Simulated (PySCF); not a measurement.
PySCF input file for CHCl, SMILES [CH]Cl (connectivity only; charge and spin as stated), neutral, multiplicity 1, PBE/def2-TZVPD. The structure is a stationary point at ωB97X-D3(BJ)/def2-TZVPD. The isomer is the one that the SMILES or the coordinates give; other isomers of the formula were not compared.

```python
import numpy as np
from pyscf import gto, scf, dft, lo
from pyscf.data import radii
from pyscf.prop.polarizability import rks as pol

mol = gto.M(
    atom='''
    C    -0.17674553   -1.16889053    0.00000000
    Cl    0.01113770    0.50267941    0.00000000
    H     0.87113225   -1.53220688    0.00000000
    ''',
    basis='def2-TZVPD',
    charge=0,
    spin=0,
    symmetry=True,
    max_memory=1600,
    verbose=4,
)
mf = dft.RKS(mol, xc='pbe').density_fit(auxbasis='def2-universal-jkfit')
mf.grids.level = 3
mf.conv_tol = 1e-10
mf.max_cycle = 100
mf.kernel()
mf.analyze()

# [left out here: the lines that compute and print the populations, bond orders and multipoles]
```

It prints:

```
PySCF version 2.14.0

[INPUT] verbose = 4
[INPUT] num. atoms = 3
[INPUT] num. electrons = 24
[INPUT] charge = 0
[INPUT] spin (= nelec alpha-beta = 2S) = 0
[INPUT] symmetry True subgroup None
[INPUT] Mole.unit = angstrom
[INPUT] Symbol           X                Y                Z      unit          X                Y                Z       unit  Magmom
[INPUT]  1 C     -0.176745530000  -1.168890530000   0.000000000000 AA   -0.334000645441  -2.208882971298   0.000000000000 Bohr   0.0
[INPUT]  2 Cl     0.011137700000   0.502679410000   0.000000000000 AA    0.021047202658   0.949926413358   0.000000000000 Bohr   0.0
[INPUT]  3 H      0.871132250000  -1.532206880000   0.000000000000 AA    1.646201370776  -2.895451369374   0.000000000000 Bohr   0.0

nuclear repulsion = 39.0235467115077
point group symmetry = Cs
symmetry origin: [-2.36215765e-09 -7.08647304e-09  0.00000000e+00]
symmetry axis x: [ 1.00000000e+00 -1.78652561e-10  0.00000000e+00]
symmetry axis y: [1.78652561e-10 1.00000000e+00 0.00000000e+00]
symmetry axis z: [0. 0. 1.]
num. orbitals of irrep A' = 63
num. orbitals of irrep A" = 29
number of shells = 34
number of NR pGTOs = 135
number of NR cGTOs = 92
basis = def2-TZVPD
ecp = {}


[settings echo left out]
init E= -498.649667382492
HOMO (A') = -0.237043804413396  LUMO (A") = -0.165979915953487  gap/eV = 1.93375
cycle= 1 E= -498.552550582789  delta_E= 0.0971  |g|= 0.145  |ddm|= 1.29
HOMO (A') = -0.192405731511641  LUMO (A") = -0.157276342847052  gap/eV = 0.95592
cycle= 2 E= -498.555752977432  delta_E= -0.0032  |g|= 0.0776  |ddm|= 0.238
HOMO (A') = -0.209667510528167  LUMO (A") = -0.167062718149618  gap/eV = 1.15934
cycle= 3 E= -498.557183066819  delta_E= -0.00143  |g|= 0.0391  |ddm|= 0.109
HOMO (A') = -0.208057027408799  LUMO (A") = -0.165171241321676  gap/eV = 1.16698
cycle= 4 E= -498.557502819371  delta_E= -0.00032  |g|= 0.0134  |ddm|= 0.0391
HOMO (A') = -0.207099364435187  LUMO (A") = -0.164170640889006  gap/eV = 1.16815
cycle= 5 E= -498.55755221779  delta_E= -4.94e-05  |g|= 0.00463  |ddm|= 0.0126
HOMO (A') = -0.207384558159298  LUMO (A") = -0.164496733852413  gap/eV = 1.16704
cycle= 6 E= -498.557557999514  delta_E= -5.78e-06  |g|= 0.000503  |ddm|= 0.00316
HOMO (A') = -0.207390818084193  LUMO (A") = -0.164495242507204  gap/eV = 1.16725
cycle= 7 E= -498.557558062387  delta_E= -6.29e-08  |g|= 0.00014  |ddm|= 0.000514
HOMO (A') = -0.207391565537581  LUMO (A") = -0.164496617529018  gap/eV = 1.16723
cycle= 8 E= -498.557558067506  delta_E= -5.12e-09  |g|= 1.92e-05  |ddm|= 9.8e-05
HOMO (A') = -0.207387847515168  LUMO (A") = -0.164492767015235  gap/eV = 1.16723
cycle= 9 E= -498.557558067597  delta_E= -9.07e-11  |g|= 5.89e-06  |ddm|= 2.95e-05
HOMO (A') = -0.207389058145715  LUMO (A") = -0.164494261130988  gap/eV = 1.16723
Extra cycle  E= -498.557558067594  delta_E= 3.18e-12  |g|= 7.17e-06  |ddm|= 1.19e-05
converged SCF energy = -498.557558067594
**** SCF Summaries ****
Total Energy =                        -498.557558067593732
Nuclear Repulsion Energy =              39.023546711507713
One-electron Energy =                 -763.713037705055626
Two-electron Energy =                  226.131932925954175
Two-electron Coulomb Energy =          259.813067907751019
DFT Exchange-Correlation Energy =      -33.681134981796859
HOMO-LUMO gap [eV] =                     1.167226879817270
Wave-function symmetry = A'
occupancy for each irrep:     A'   A"
                              10    2
**** MO energy ****
MO #1 (A' #1), energy= -100.71414831065 occ= 2
MO #2 (A' #2), energy= -9.98214616932819 occ= 2
MO #3 (A' #3), energy= -9.22703624117229 occ= 2
MO #4 (A' #4), energy= -7.04796583651365 occ= 2
MO #5 (A" #1), energy= -7.04515034407898 occ= 2
MO #6 (A' #5), energy= -7.03791209613235 occ= 2
MO #7 (A' #6), energy= -0.83725572346809 occ= 2
MO #8 (A' #7), energy= -0.579786148084089 occ= 2
MO #9 (A' #8), energy= -0.414163901227298 occ= 2
MO #10 (A" #2), energy= -0.362111019321308 occ= 2
MO #11 (A' #9), energy= -0.33538367469766 occ= 2
MO #12 (A' #10), energy= -0.207389058145715 occ= 2
MO #13 (A" #3), energy= -0.164494261130988 occ= 0
MO #14 (A' #11), energy= -0.0169603490855614 occ= 0
MO #15 (A' #12), energy= -0.000390706408735102 occ= 0
MO #16 (A' #13), energy= 0.0355757043710874 occ= 0
MO #17 (A" #4), energy= 0.036798174692132 occ= 0
MO #18 (A' #14), energy= 0.0621574289225926 occ= 0
MO #19 (A' #15), energy= 0.0823411518334118 occ= 0
MO #20 (A' #16), energy= 0.0909182689800841 occ= 0
MO #21 (A" #5), energy= 0.115231770428815 occ= 0
MO #22 (A' #17), energy= 0.141273550139367 occ= 0
MO #23 (A" #6), energy= 0.17571708916533 occ= 0
MO #24 (A' #18), energy= 0.176379884264667 occ= 0
MO #25 (A" #7), energy= 0.200117853025668 occ= 0
MO #26 (A' #19), energy= 0.200961177265671 occ= 0
MO #27 (A' #20), energy= 0.226829672541459 occ= 0
MO #28 (A" #8), energy= 0.233386108175955 occ= 0
MO #29 (A' #21), energy= 0.235495970077691 occ= 0
MO #30 (A' #22), energy= 0.271685086030703 occ= 0
MO #31 (A" #9), energy= 0.285833064589344 occ= 0
MO #32 (A' #23), energy= 0.289454919972705 occ= 0
MO #33 (A' #24), energy= 0.332379314171455 occ= 0
MO #34 (A" #10), energy= 0.357805079967658 occ= 0
MO #35 (A' #25), energy= 0.377652154903654 occ= 0
MO #36 (A' #26), energy= 0.393886885717418 occ= 0
MO #37 (A' #27), energy= 0.428112176125865 occ= 0
MO #38 (A" #11), energy= 0.496512904050924 occ= 0
MO #39 (A" #12), energy= 0.505082053212214 occ= 0
MO #40 (A' #28), energy= 0.510090763393354 occ= 0
MO #41 (A' #29), energy= 0.532156732070279 occ= 0
MO #42 (A" #13), energy= 0.579775166821063 occ= 0
MO #43 (A' #30), energy= 0.58690443491031 occ= 0
MO #44 (A' #31), energy= 0.607275331978878 occ= 0
MO #45 (A' #32), energy= 0.654283101095231 occ= 0
MO #46 (A' #33), energy= 0.692943728893457 occ= 0
MO #47 (A" #14), energy= 0.77366801585783 occ= 0
MO #48 (A' #34), energy= 0.867481365010434 occ= 0
MO #49 (A" #15), energy= 0.91829454196716 occ= 0
MO #50 (A' #35), energy= 0.940747611761392 occ= 0
MO #51 (A' #36), energy= 1.04902904086263 occ= 0
MO #52 (A' #37), energy= 1.21999058622216 occ= 0
MO #53 (A" #16), energy= 1.41373127990889 occ= 0
MO #54 (A' #38), energy= 1.46887802136789 occ= 0
MO #55 (A' #39), energy= 1.62027611314674 occ= 0
MO #56 (A' #40), energy= 1.71185553461432 occ= 0
MO #57 (A" #17), energy= 1.72173854018352 occ= 0
MO #58 (A' #41), energy= 1.76510820275028 occ= 0
MO #59 (A" #18), energy= 1.79182422589559 occ= 0
MO #60 (A' #42), energy= 1.80600994500536 occ= 0
MO #61 (A" #19), energy= 1.80658894080188 occ= 0
MO #62 (A' #43), energy= 1.83132021824222 occ= 0
MO #63 (A' #44), energy= 1.92744826780889 occ= 0
MO #64 (A" #20), energy= 1.95262896843986 occ= 0
MO #65 (A' #45), energy= 1.95555558885921 occ= 0
MO #66 (A" #21), energy= 1.97720863784025 occ= 0
MO #67 (A' #46), energy= 1.98341975977768 occ= 0
MO #68 (A" #22), energy= 2.11938171398048 occ= 0
MO #69 (A' #47), energy= 2.1899262780463 occ= 0
MO #70 (A' #48), energy= 2.24561400938909 occ= 0
MO #71 (A" #23), energy= 2.29346946062207 occ= 0
MO #72 (A' #49), energy= 2.31288688635776 occ= 0
MO #73 (A' #50), energy= 2.38443869006078 occ= 0
MO #74 (A' #51), energy= 2.51614792301204 occ= 0
MO #75 (A' #52), energy= 2.69762640094707 occ= 0
MO #76 (A" #24), energy= 2.73173854599447 occ= 0
MO #77 (A" #25), energy= 2.98284534690703 occ= 0
MO #78 (A' #53), energy= 2.99536517193973 occ= 0
MO #79 (A" #26), energy= 3.02349687711232 occ= 0
MO #80 (A" #27), energy= 3.03775048226836 occ= 0
MO #81 (A' #54), energy= 3.13145209459605 occ= 0
MO #82 (A' #55), energy= 3.16281574387676 occ= 0
MO #83 (A" #28), energy= 3.4400568506327 occ= 0
MO #84 (A' #56), energy= 3.4601000363674 occ= 0
MO #85 (A' #57), energy= 3.57211301615484 occ= 0
MO #86 (A' #58), energy= 4.05949870016352 occ= 0
MO #87 (A' #59), energy= 4.16510473018413 occ= 0
MO #88 (A" #29), energy= 10.6171153288446 occ= 0
MO #89 (A' #60), energy= 10.6422693752942 occ= 0
MO #90 (A' #61), energy= 11.0476085270129 occ= 0
MO #91 (A' #62), energy= 21.4966883926226 occ= 0
MO #92 (A' #63), energy= 25.5830749976518 occ= 0
 ** Mulliken pop on meta-lowdin orthogonal AOs  **
 ** Mulliken pop  **
pop of  0 C 1s            1.99986
pop of  0 C 2s            1.59097
pop of  0 C 3s            0.01490
pop of  0 C 4s            0.00090
pop of  0 C 5s            0.00004
pop of  0 C 6s            0.00022
pop of  0 C 2px           1.40477
pop of  0 C 2py           0.88696
pop of  0 C 2pz           0.33678
pop of  0 C 3px           0.00588
pop of  0 C 3py           0.00647
pop of  0 C 3pz           0.00021
pop of  0 C 4px           0.00100
pop of  0 C 4py           0.00047
pop of  0 C 4pz           0.00012
pop of  0 C 3dxy          0.00397
pop of  0 C 3dyz          0.00269
pop of  0 C 3dz^2         0.00543
pop of  0 C 3dxz          0.00073
pop of  0 C 3dx2-y2       0.00695
pop of  0 C 4dxy          0.00010
pop of  0 C 4dyz          0.00000
pop of  0 C 4dz^2         0.00050
pop of  0 C 4dxz          0.00008
pop of  0 C 4dx2-y2       0.00008
pop of  0 C 5dxy          0.00184
pop of  0 C 5dyz          0.00048
pop of  0 C 5dz^2         0.00014
pop of  0 C 5dxz          0.00000
pop of  0 C 5dx2-y2       0.00007
pop of  0 C 4f-3          0.00105
pop of  0 C 4f-2          0.00001
pop of  0 C 4f-1          0.00028
pop of  0 C 4f+0          0.00012
pop of  0 C 4f+1          0.00031
pop of  0 C 4f+2          0.00011
pop of  0 C 4f+3          0.00016
pop of  1 Cl 1s           1.99999
pop of  1 Cl 2s           1.99963
pop of  1 Cl 3s           1.84645
pop of  1 Cl 4s           0.00596
pop of  1 Cl 5s           0.00116
pop of  1 Cl 6s           0.00052
pop of  1 Cl 2px          1.99991
pop of  1 Cl 2py          1.99987
pop of  1 Cl 2pz          1.99988
pop of  1 Cl 3px          1.97554
pop of  1 Cl 3py          1.31777
pop of  1 Cl 3pz          1.65228
pop of  1 Cl 4px          0.00277
pop of  1 Cl 4py          0.00700
pop of  1 Cl 4pz          0.00124
pop of  1 Cl 5px          0.00027
pop of  1 Cl 5py          0.00066
pop of  1 Cl 5pz          0.00008
pop of  1 Cl 6px          0.00027
pop of  1 Cl 6py          0.00045
pop of  1 Cl 6pz          0.00004
pop of  1 Cl 7px          0.00004
pop of  1 Cl 7py          0.00023
pop of  1 Cl 7pz          0.00001
pop of  1 Cl 3dxy         0.01592
pop of  1 Cl 3dyz         0.00466
pop of  1 Cl 3dz^2        0.00260
pop of  1 Cl 3dxz         0.00000
pop of  1 Cl 3dx2-y2      0.00718
pop of  1 Cl 4dxy         0.00098
pop of  1 Cl 4dyz         0.00002
pop of  1 Cl 4dz^2        0.00010
pop of  1 Cl 4dxz         0.00003
pop of  1 Cl 4dx2-y2      0.00006
pop of  1 Cl 5dxy         0.00140
pop of  1 Cl 5dyz         0.00001
pop of  1 Cl 5dz^2        0.00011
pop of  1 Cl 5dxz         0.00002
pop of  1 Cl 5dx2-y2      0.00025
pop of  1 Cl 4f-3         0.00057
pop of  1 Cl 4f-2         0.00000
pop of  1 Cl 4f-1         0.00027
pop of  1 Cl 4f+0         0.00005
pop of  1 Cl 4f+1         0.00001
pop of  1 Cl 4f+2         0.00023
pop of  1 Cl 4f+3         0.00034
pop of  2 H 1s            0.86029
pop of  2 H 2s            0.00788
pop of  2 H 3s            0.00283
pop of  2 H 2px           0.00232
pop of  2 H 2py           0.00172
pop of  2 H 2pz           0.00004
pop of  2 H 3px           0.00253
pop of  2 H 3py           0.00083
pop of  2 H 3pz           0.00008
 [note: PySCF takes these on meta-Lowdin orbitals]
 ** Mulliken atomic charges  **
charge of    0C =     -0.27465
charge of    1Cl =      0.15317
charge of    2H =      0.12148
Dipole moment(X, Y, Z, Debye):  1.43354,  0.69595,  0.00000
Mulliken charges [-0.1107 -0.0044  0.1151] spin [0. 0. 0.]
lowdin charges [-0.4418  0.5284 -0.0866] spin [0. 0. 0.]
meta_lowdin charges [-0.2746  0.1532  0.1215] spin [0. 0. 0.]
IAO charges [-0.3357  0.1801  0.1556] spin [0. 0. 0.]
bond order C1-Cl2: Mayer 1.396, Wiberg (Lowdin) 2.945
bond order C1-H3: Mayer 1.073, Wiberg (Lowdin) 1.181
bond order Cl2-H3: Mayer 0.061, Wiberg (Lowdin) 0.338
dipole / D [1.4335 0.696  0.    ] traceless quadrupole (Buckingham) / D A [[-1.3186 -3.9813  0.    ]
 [-3.9813 -0.4683  0.    ]
 [ 0.      0.      1.7869]]
ESP charges [-0.3738  0.134   0.2398]
Isotropic polarizability 29.9453917035
Polarizability anisotropy 15.3643820144
```

The calculation finished and met its thresholds. The polarizabilities are in bohr³. The printed anisotropy is taken from the diagonal elements alone; it leaves out the xy element (1.21 bohr³ in these axes), so it lies slightly below the rotation-invariant value.

Cost: about 6 core-seconds (a rough figure).
